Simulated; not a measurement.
`[OH][Mg-]1[O]C=CC=[O+]1` + HCl → `[Cl][Mg-]1[O]C=CC=[O+]1` + H₂O at 700 K and 1 bar (ligand exchange at a Mg–O bond).

Isolated molecules relaxed with PBE0-D4/def2-TZVP; ΔE leaves out vibrations. CCSD(T)/CBS adds triple-zeta CCSD(T) − MP2 to the extrapolated MP2 energy (def2 sets, frozen cores). This one scheme is used for every species. For Mg outer-core shells are correlated without core-valence functions, which leaves a few kJ/mol of doubt a bond. Each species was taken in one conformer, which may not be the lowest.

```tsv
species	CCSD(T)/CBS energy (Eh)	H − E (kJ/mol)	S (J/(mol·K))
`[OH][Mg-]1[O]C=CC=[O+]1`	-542.09879	273.0	503.0
HCl	-460.38127	38.4	211.8
`[Cl][Mg-]1[O]C=CC=[O+]1`	-926.13418	236.4	480.7
H₂O	-76.37941	80.5	218.4
```

H − E and S are ideal-gas, rigid-rotor, harmonic terms from PBE0-D4/def2-TZVP, for one conformer and one mirror image of each species. 1 Eh = 2625.50 kJ/mol, R = 8.31446 J/(mol·K).

By hand: ΔE, ΔH, ΔS and ΔG.

ΔE = (-926.13418) + (-76.37941) − (-542.09879) − (-460.38127) = -0.03353 Eh = -88.0 kJ/mol. Δ(H − E) = 236.4 + 80.5 − 273.0 − 38.4 = 5.5, so ΔH = -82.5 kJ/mol. ΔS = 480.7 + 218.4 − 503.0 − 211.8 = -15.7 J/(mol·K). ΔG = -82.5 − 700 × (-15.7)/1000 = -71.5 kJ/mol.

By hand: the equilibrium constant, and the temperature at which ΔG would vanish if ΔH and ΔS stayed fixed.

log₁₀ K = −ΔG/(RT ln 10) = 5.3. ΔG = 0 at ΔH/ΔS = 5255 K, far beyond where these terms or the molecules hold.

ΔH outweighs TΔS. A doubt of 5 kJ/mol in ΔE shifts log₁₀ K by 0.4 here. Other conformers and mirror images would add mixing entropy, several J/(mol·K) or more a flexible species. These are equilibria of isolated gas molecules and say nothing of rates. Largest T1 diagnostic: 0.016 (customary marks: 0.02 for closed shells, 0.045 for open ones).

Wall-clock times of runs on species here (2 to 11 atoms): PBE0-D4/def2-TZVP relaxation (4 runs), 0.65 to 52 s each; PBE0-D4/def2-TZVP vibrational analysis (4 runs), 0.8 s to 4.7 min each. They ran on 2 to 4 threads of Arm Neoverse V1 (where recorded). Some hosts were shared with other jobs. The program was a development build.
